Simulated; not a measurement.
Results of a calculation; reference values are marked as such.
Mc I, configuration [Rn] 5f14 6d10 7s2 7p3 (a chosen configuration; the ground configuration is not known).

Code: a radial shooting solver on a logarithmic mesh with Libxc functionals. Model: Dirac Kohn-Sham, XLYP, spin-unpolarised, spherical densities, point nucleus; open shells fill j = l - 1/2 first.

Energy parts (eV):
| part | energy |
|---|---|
| total | -1393975.30 |
| kinetic | 2132102.74 |
| electron-nucleus | -3995501.03 |
| Hartree | 489902.79 |
| exchange-correlation | -20479.80 |

Orbitals (lengths in bohr, moments of r in powers of bohr; <r^-3> diverges for s and p1/2; r(90%) holds 90 % of the orbital's charge):
orbital  occ.  eigenvalue (eV)  <r^-3>      <r^2>  r(90%)  small-component weight
1s1/2       2        -208226.2       -  0.0001248  0.0177                2.25e-01
2s1/2       2        -42921.67       -   0.001769  0.0615                5.60e-02
2p1/2       2        -41558.75       -   0.001134  0.0517                5.61e-02
2p3/2       4        -28795.13   82200   0.002289  0.0706                4.11e-02
3s1/2       2        -11562.40       -    0.01185   0.151                1.96e-02
3p1/2       2        -10970.75       -    0.01037   0.144                1.96e-02
3p3/2       4        -7865.766   22650    0.01639   0.178                1.51e-02
3d3/2       4        -7068.055    4111    0.01195   0.157                1.50e-02
3d5/2       6        -6562.594    2666    0.01345   0.166                1.41e-02
4s1/2       2        -3349.007       -    0.05339   0.312                7.69e-03
4p1/2       2        -3072.058       -    0.05192   0.310                7.56e-03
4p3/2       4        -2179.329    6725    0.07597   0.373                5.85e-03
4d3/2       4        -1788.938    1201    0.07173   0.368                5.61e-03
4d5/2       6        -1650.918   748.8    0.07839   0.384                5.28e-03
4f5/2       6        -1139.663   205.5    0.06648   0.365                4.92e-03
4f7/2       8        -1098.699   185.0    0.06937   0.372                4.78e-03
5s1/2       2        -894.8549       -     0.2047   0.602                2.96e-03
5p1/2       2        -772.5268       -     0.2126   0.616                2.83e-03
5p3/2       4        -511.8326    1958     0.3065   0.739                2.13e-03
5d3/2       4        -345.5282   318.9     0.3415   0.790                1.88e-03
5d5/2       6        -309.8021   194.5     0.3733   0.826                1.75e-03
5f5/2       6        -111.9257   41.07     0.4899   0.973                1.32e-03
5f7/2       8        -104.0023   36.34     0.5133   0.996                1.27e-03
6s1/2       2        -175.0178       -     0.8221    1.21                9.24e-04
6p1/2       2        -129.9996       -     0.9321    1.29                8.18e-04
6p3/2       4         -71.9166   408.1      1.448    1.62                5.40e-04
6d3/2       4         -22.1985   45.36      2.331    2.11                3.41e-04
6d5/2       6         -17.3265   25.73      2.705    2.28                2.95e-04
7s1/2       2         -16.9338       -      4.843    3.00                1.62e-04
7p1/2       2          -7.2871       -      7.609    3.86                1.01e-04
7p3/2       1          -2.5558   24.24      17.92    6.06                3.94e-05

The highest occupied level is 7p3/2 at -2.556 eV. The density falls to 0.001 e/bohr^3 at r = 4.71 bohr. Summed over all electrons, <r^2> = 92.87 bohr^2, which gives a Langevin (diamagnetic) susceptibility term of -73.6 x 10^-6 cm^3/mol.

Timing: the calculation behind this took 0.23 s of wall time on one thread (processor not recorded).
